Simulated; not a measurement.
Reactions of `CC(=O)[O][SnH3]`.

Gas-phase electronic energies from the program, PBE0-D4/def2-TZVP geometries. CCSD(T)/CBS adds triple-zeta CCSD(T) − MP2 to the extrapolated MP2 energy (def2 sets, frozen cores). This one scheme is used for every species. def2 core potentials past Kr. For Se, Sn outer-core shells are correlated without core-valence functions, which leaves a few kJ/mol of doubt a bond. Scalar relativity is left out up to krypton. Each species was taken in one conformer, which may not be the lowest. Close contacts that the SMILES don't draw, and that count in the energies: Sn···O 2.65 Å in `CC(=O)[O][SnH3]`.

**Question.** Order these by ΔE at CCSD(T)/CBS, lowest first. (Estimate.)
A. `CC(=O)[O][SnH3]` + `C=CNC` → `C=CN(C)C` + `O=C[O][SnH3]`
B. `CC(=O)[O][SnH3]` + `CCN` → `CC[NH][SnH3]` + `CC(=O)O`
C. `CC(=O)[O][SnH3]` + `F[SiH2]B[SiH3]` → `F[SiH2][BH][SnH3]` + `CC(=O)O[SiH3]`
D. `CC(=O)[O][SnH3]` + `[SiH3][SeH]` → `C[Se][SiH3]` + `O=C[O][SnH3]`
E. `CC(=O)[O][SnH3]` + `F[SiH](F)S[SiH3]` → `[SiH3][S][SnH3]` + `CC(=O)O[SiH](F)F`
F. `CC(=O)[O][SnH3]` + CH₃NH₂ → `CNC(C)=O` + `[OH][SnH3]`
G. `CC(=O)[O][SnH3]` + HCl → `CC(=O)Cl` + `[OH][SnH3]`
H. `CC(=O)[O][SnH3]` + `CC(C)S` → `[SH][SnH3]` + `CC(=O)OC(C)C`

**Answer.** E (-54.3 kJ/mol), C (-45.0 kJ/mol), H (+4.5 kJ/mol), F (+15.8 kJ/mol), D (+36.1 kJ/mol), A (+44.7 kJ/mol), B (+57.2 kJ/mol), G (+74.7 kJ/mol).

Largest T1 diagnostic: 0.017, for `O=C[O][SnH3]`.

Wall times of runs on species here: PBE0-D4/def2-TZVP vibrational analysis (20 runs), 1.5 s to 4 min each. They ran on 2 to 4 threads of various AMD EPYC, Arm Neoverse and Intel Xeon processors (where recorded), plus one NVIDIA H100 GPU for one of the runs. Some shared hosts and GPUs; development build.
